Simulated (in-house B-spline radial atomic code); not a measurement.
A run on Ac- that did not converge. Method: scalar-relativistic (X2C) BHandHLYP, spin-polarised, spherical fractional occupations, Fermi nucleus of rms radius 5.66974 fm; computed with a B-spline radial code for spherical atoms.

Command:
```bash
python run_scf.py task.json out
```
Settings (nuclear radius in fm, mass in u):
```
Z                89
configuration    [Rn] 6d2 7s2
hamiltonian      x2c
method           bhandhlyp
spin_polarised   True
nucleus          fermi
rms_radius       5.66974
atomic_mass      227.02775
speed_of_light   137.035999084
```

First and last ten iterations of the last attempt (damped for 15 steps, keeping 80 % of the old Fock matrix, then DIIS):
```
 iter        energy (Eh)    residual
    1      -25709.712536    1.25e+00
    2      -25710.888919    1.04e-01
    3      -25711.113713    7.68e-02
    4      -25711.243167    5.69e-02
    5      -25711.317866    4.23e-02
    6      -25711.256678    3.23e-02
    7      -25711.337624    2.28e-02
    8      -25711.264070    1.91e-02
    9      -25711.344387    1.73e-02
   10      -25711.371356    1.12e-02
  111      -25711.264648    1.98e-02
  112      -25711.264662    1.99e-02
  113      -25711.265167    1.96e-02
  114      -25711.267159    1.93e-02
  115      -25711.354521    1.61e-02
  116      -25711.368373    1.26e-02
  117      -25711.263261    2.03e-02
  118      -25711.264635    1.99e-02
  119      -25711.264737    1.99e-02
  120      -25711.264705    1.98e-02
 not converged after 120 iterations
```

The smallest residual met was 9.8e-03; the threshold is about 9e-07. No energy from this run should be used.Radii and densities under X2C are those of the two-component orbitals, without the picture-change correction, which makes inner s shells of heavy atoms about 5 % too small.

Run time: the run behind this lasted 10 s of wall time on one thread (processor not recorded).
